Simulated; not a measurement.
Reactions of CH8N2Si2 (`C=N[SiH2]N[SiH3]`).

Gas-phase electronic energies from the program, PBE0-D4/def2-TZVP geometries. CBS: MP2 limit from def2 TZ/QZ plus the TZ coupled-cluster correction, frozen cores. This one scheme is used for every species. Functionals use def2-TZVPP. B3LYP here is the variant with VWN-RPA as its local correlation; programs differ in this. For Se outer-core shells are correlated without core-valence functions, which leaves a few kJ/mol of doubt a bond. Scalar relativity is left out up to krypton. Each species was taken in one conformer, which may not be the lowest.

```
                                                               reaction  CCSD(T)/CBS(def2) (kcal/mol)
        `C=N[SiH2]N[SiH3]` + `CC(C)=N` → `CC(=N)C[SiH3]` + `C=N[SiH2]N`                          14.1
        `C=N[SiH2]N[SiH3]` + `OB(S)Cl` → `[SiH3]OB(S)Cl` + `C=N[SiH2]N`                          -7.0
                    `C=N[SiH2]N[SiH3]` + H₂S → `C=N[SiH2]S` + `N[SiH3]`                             ?
    `C=N[SiH2]N[SiH3]` + `B[SiH2]Cl` → `[SiH3]B[SiH2]Cl` + `C=N[SiH2]N`                             ?
                    `C=N[SiH2]N[SiH3]` + BH₃ → `B[SiH2]N[SiH3]` + `C=N`                          16.5
               `C=N[SiH2]N[SiH3]` + H₂Se → `[SiH3]N[SiH2][SeH]` + `C=N`                          -5.9
        `C=N[SiH2]N[SiH3]` + `O[SiH3]` → `C=N[SiH2]O[SiH3]` + `N[SiH3]`                         -12.6
      `C=N[SiH2]N[SiH3]` + `N[SiH2]S` → `N[SiH2]S[SiH3]` + `C=N[SiH2]N`                          -2.2
`C=N[SiH2]N[SiH3]` + `OC1[SiH2]S1` → `[SiH3]OC1[SiH2]S1` + `C=N[SiH2]N`                             ?
`C=N[SiH2]N[SiH3]` + `N[SiH](N)Cl` → `C=N[SiH2]Cl` + `N[SiH](N)N[SiH3]`                          -0.9
```

(1) Fill in the missing values. (Best estimate.)

Largest T1 diagnostic: 0.014, for `[SiH3]OC1[SiH2]S1`.

Answers

(1) The calculation gave: `C=N[SiH2]N[SiH3]` + H₂S → `C=N[SiH2]S` + `N[SiH3]`: +2.1 kcal/mol; `C=N[SiH2]N[SiH3]` + `B[SiH2]Cl` → `[SiH3]B[SiH2]Cl` + `C=N[SiH2]N`: +15.2 kcal/mol; `C=N[SiH2]N[SiH3]` + `OC1[SiH2]S1` → `[SiH3]OC1[SiH2]S1` + `C=N[SiH2]N`: -6.0 kcal/mol.

Wall-clock times of runs on species here (3 to 14 atoms): PBE0-D4/def2-TZVPP single point (25 runs), 0.25 to 7 s each; PBE0-D4/def2-TZVP relaxation (25 runs), 0.6 s to 3.3 min each; CCSD(T)/def2-TZVPP single point (25 runs), 0.3 s to 17 min each; PBE0-D4/def2-TZVP vibrational analysis (20 runs), 2.9 s to 5.2 min each. They ran on 2 to 4 threads of various AMD EPYC, Arm Neoverse and Intel Xeon processors (where recorded). Some hosts were shared with other jobs. The program was a development build.
